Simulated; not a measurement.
Isolated molecules relaxed with PBE0-D4/def2-TZVP; ΔE leaves out vibrations. CBS: MP2 limit from def2 TZ/QZ plus the TZ coupled-cluster correction, frozen cores. This one scheme is used for every species. Functionals use def2-TZVPP. B3LYP here is the variant with VWN-RPA as its local correlation; programs differ in this. For Ga outer-core shells are correlated without core-valence functions, which leaves a few kJ/mol of doubt a bond. Scalar relativity is left out up to krypton. Each species was taken in one conformer, which may not be the lowest.

Consider the ligand exchange at a Ga–N bond: `[CH3][GaH][NH]CF` + NH₃ → `[CH3][GaH][NH2]` + `NCF`.

`[CH3][GaH][NH]CF`:

Z-matrix (Å, degrees):
```
C
Ga 1 1.959
H 1 1.092 2 110.5
H 1 1.090 2 111.6 3 -121.2
H 1 1.093 2 110.1 3 118.8
N 2 1.842 1 116.4 3 -49.3
H 2 1.563 1 128.9 3 133.8
C 6 1.400 2 125.0 1 11.3
H 6 1.008 2 119.7 1 174.6
F 8 1.408 6 112.4 2 84.7
H 8 1.093 6 110.9 2 -33.3
H 8 1.094 6 112.4 2 -156.7
```

NH₃:

Z-matrix (Å, degrees):
```
N
H 1 1.013
H 1 1.013 2 107.1
H 1 1.013 2 107.1 3 -114.5
```

`[CH3][GaH][NH2]`:

Cartesian coordinates in Å:
```
C 0.717 -0.962 0.892
Ga 0.026 -0.115 -0.737
N -0.984 1.388 -0.560
H 1.809 -1.000 0.869
H 0.360 -1.992 0.968
H 0.409 -0.423 1.789
H 0.257 -0.604 -2.207
H -1.381 1.892 -1.334
H -1.213 1.815 0.321
```

`NCF`:

Z-matrix (Å, degrees):
```
C
F 1 1.406
N 1 1.402 2 113.7
H 1 1.092 2 106.1 3 121.3
H 1 1.092 2 106.1 3 -121.3
H 3 1.010 1 112.8 2 62.5
H 3 1.010 1 112.8 2 -62.5
```

```tsv
level	ΔE (kJ/mol)	difference from CCSD(T)/CBS
PBE-D4	-0.2	-1.0
r2SCAN-D4	-1.2	-2.0
PBE0-D4	-0.7	-1.5
B3LYP-D4	0.5	-0.3
ωB97X-V	-1.2	-2.0
ωB97M-V	-0.9	-1.7
B2PLYP	-2.6	-3.4
PBE	-3.8	-4.6
r2SCAN	-2.4	-3.2
PBE0	-4.0	-4.8
B3LYP	-5.2	-6.0
HF/def2-TZVPP	-6.8	-7.6
MP2/def2-TZVPP	2.3	1.5
SCS-MP2/def2-TZVPP	0.9	0.1
CCSD/def2-TZVPP	0.4	-0.4
CCSD(T)/def2-TZVPP	1.8	1.0
HF/def2-QZVPP	-6.9	-7.7
MP2/def2-QZVPP	1.7	0.9
SCS-MP2/def2-QZVPP	0.2	-0.6
HF/CBS(def2)	-6.9	-7.7
MP2/CBS(def2)	1.3	0.5
CCSD/CBS(def2)	-0.5	-1.3
CCSD(T)/CBS	0.8	0
```

Largest T1 diagnostic among the species: 0.013.

The D4 term adds +5.7 kJ/mol with B3LYP and +3.3 kJ/mol with PBE0; it sums over pairs of atoms, weighted by their polarisabilities, and B3LYP, whose exchange is more repulsive, gets the larger term. In def2-TZVPP, CCSD(T) changes the Hartree–Fock value by +8.6 kJ/mol (the triples alone add +1.4 kJ/mol) and MP2 changes it by +9.1 kJ/mol.

CCSD(T)/CBS has its own doubt, a few kJ/mol and more with outer-core shells, so smaller differences from it don't rank the levels.

Wall times of runs on species here (4 to 12 atoms): PBE-D4/def2-TZVPP single point (4 runs), 1.1 to 3.1 s each on 2 to 4 threads; B3LYP-D4/def2-TZVPP single point (4 runs), 0.83 to 6 s each on 2 to 4 threads; B97M-V/def2-TZVPP single point (3 runs), 1.2 to 11 s each on 2 threads; CCSD(T)/def2-QZVPP single point, 10 s on 2 threads; MP2/def2-QZVPP single point (3 runs), 6 to 34 s each on 2 to 4 threads; CCSD(T)/def2-TZVPP single point (4 runs), 1.6 s to 6.5 min each on 2 to 4 threads. They ran on various AMD EPYC and Arm Neoverse processors (where recorded). Some hosts were shared with other jobs. The program was a development build.
